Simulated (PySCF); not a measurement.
Species: B(OMe2)Cl3, C2H6BCl3O.
SMILES: `CO(C)->B(Cl)(Cl)Cl`

The closed-shell ground state was solved at several levels (PySCF, density fitting, gas phase, non-relativistic). Isolated species at its PBE0-D3(BJ)/def2-SVP geometry, gas phase.

| level | basis functions | HOMO (eV) | LUMO (eV) | gap (eV) | dipole (D) |
| --- | --- | --- | --- | --- | --- |
| PBE0/pcSseg-1 | 170 | -8.12 | 0.75 | 8.87 | 6.40 |
| wB97X-D/pcSseg-1 | 170 | -10.03 | 2.56 | 12.59 | 6.53 |

Estimate the row for wB97X-D/def2-SVPD, a basis of 212 functions; the other rows only guide the guess.

HOMO -9.99 eV, LUMO 1.65 eV, gap 11.64 eV, dipole 6.09 D.

Over all these levels, which gives the widest orbital gap and which the narrowest?

wB97X-D/pcSseg-1 (range-separated hybrid) has the widest, 12.59 eV, and PBE0/pcSseg-1 (global hybrid, 25 % exact exchange) the narrowest, 8.87 eV. The two share the basis. From the narrowest to the widest the HOMO moves by -1.91 eV and the LUMO by +1.81 eV.

How far do the dipole and the HOMO energy spread over the levels?

The dipole runs from 6.09 to 6.53 D (mean 6.34 D) and the HOMO from -10.03 to -8.12 eV.

Wall times with 13 atoms in the input: PBE0/pcSseg-1 NMR shielding, 58 s; wB97X-D/pcSseg-1 NMR shielding, 60 s; TDDFT wB97X-D/def2-SVPD, 6.5 min. They ran on one thread of AMD EPYC. The times give a sense of scale, and aren't a controlled comparison. The hosts were shared with other jobs, which can slow a run.
